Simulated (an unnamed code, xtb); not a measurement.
# Isomers of C5H6BCl in order of energy

11 gas-phase structures of C5H6BCl, from a drawn sample of its isomers (lower ones may exist). Each was relaxed with GFN2-xTB:

A. `BC1=CC=C[C@@H]1Cl`, a singlet
B. `BC1=CC=C(Cl)C1`, a singlet
C. a singlet given by its coordinates
D. `BC1=C[C@@H](Cl)C=C1`, a singlet
E. `BC1=C(Cl)CC=C1`, a singlet
F. `BC1=CCC=C1Cl`, a singlet
G. a singlet given by its coordinates
H. `BC1=CCC(Cl)=C1`, a singlet
I. `BC1=CC(Cl)=CC1`, a singlet
J. `B[C@@H]1C=CC=C1Cl`, a singlet
K. `BC1=C(Cl)C=CC1`, a singlet

C (Å):

```csv
atom,x (Å),y (Å),z (Å)
C,-2.1379,-0.3839,-0.6286
C,-2.0772,-1.0352,0.6821
C,-0.8060,-0.7161,1.2279
C,-0.1091,0.0946,0.3524
C,-0.8987,0.2818,-0.7809
B,-3.0186,0.3758,0.6399
Cl,-0.4745,1.2369,-2.1253
H,-4.1803,0.2269,0.6107
H,-2.5623,1.3477,1.1014
H,-2.7661,-0.6769,-1.4496
H,-2.6439,-1.9072,0.9552
H,-0.4651,-1.0155,2.2033
H,0.8554,0.5361,0.5181
```

Close contacts (Å): C1–C2 1.46, C1–C5 1.41, C1–B6 1.72, C2–C3 1.42, C2–B6 1.70, C3–C4 1.38, C4–C5 1.39, C5–Cl7 1.70, C1–H10 1.07, C2–H11 1.08, C3–H12 1.08, C4–H13 1.07, B6–H8 1.17, B6–H9 1.17.

G (Å):

```xyz
13

C    -2.7098   -0.0410    0.0372
C    -1.9827   -0.8263    1.0310
C    -0.7167   -1.1216    0.4672
C    -0.6547   -0.5479   -0.7949
C    -1.8492    0.1035   -1.0763
B    -2.0520    0.8546    1.3505
Cl    0.7239   -0.5700   -1.8244
H    -2.8141    1.1944    2.1726
H    -1.0931    1.4857    1.1410
H    -3.7788    0.0562   -0.0158
H    -2.4368   -1.4058    1.8143
H     0.0802   -1.6528    0.9539
H    -2.0612    0.6638   -1.9682
```

Close contacts (Å): C1–C2 1.46, C1–C5 1.41, C1–B6 1.72, C2–C3 1.42, C2–B6 1.71, C3–C4 1.39, C4–C5 1.39, C4–Cl7 1.72, C1–H10 1.07, C2–H11 1.07, C3–H12 1.07, C5–H13 1.07, B6–H8 1.17, B6–H9 1.17.

Problem. Estimate their order in r2SCAN-D4/def2-SVP energy at these geometries, lowest first.

Solution. Calculated order at r2SCAN-D4/def2-SVP: K (0.000), B (0.000), C (0.062), I (0.086), G (0.170), E (0.180), F (0.225), H (0.241), A (0.326), J (0.394), D (0.528) eV. Less than 1 kcal/mol parts K and B; C and I; G and E; F and H, so the order within those pairs means little.

Energies above the lowest of each column, in eV; the last columns are at PBE0-D3(BJ)/def2-SVP geometries and were run for some of them only (a dash: not run or not comparable):

```tsv
structure	GFN2-xTB	HF/STO-3G	r2SCAN-D4/def2-SVP	PBE0-D3(BJ)/def2-SVP	CCSD(T)/def2-SVP + ΔMP2/def2-TZVPP
K	0.000	0.002	0.000	0.003	0.000
B	0.000	0.000	0.000	0.000	0.001
C	0.101	0.787	0.062	0.050	0.135
I	0.054	0.005	0.086	0.078	0.046
G	0.197	0.805	0.170	0.139	0.199
E	0.114	0.078	0.180	0.159	0.123
F	0.178	0.038	0.225	–	–
H	0.157	0.033	0.241	–	–
A	0.390	0.098	0.326	–	–
J	0.281	0.448	0.394	–	–
D	0.524	0.190	0.528	–	–
```

Every level run on K puts it lowest or level with the lowest. CCSD(T)/def2-SVP + ΔMP2/def2-TZVPP orders those it was run on as K (0.000), B (0.001), I (0.046), E (0.123), C (0.135), G (0.199) eV. Less than 1 kcal/mol parts K and B; E and C, so the order within those pairs means little. Flexible structures stand in one conformer each, not always the lowest. Frequencies (GFN2-xTB) were run for B, C, E, G, I, K alone. ΔMP2 is the change of the MP2 energy from the smaller to the larger basis.

Over these structures GFN2-xTB departs from r2SCAN-D4/def2-SVP by 0.044 eV on average once a common shift is removed. The r2SCAN-D4/def2-SVP energy: about 2.9 s on a shared host (unnamed code).

Hardware for the timed runs behind this: 2 threads of Arm Neoverse V2. The machines were shared, and the unnamed code was a development build.
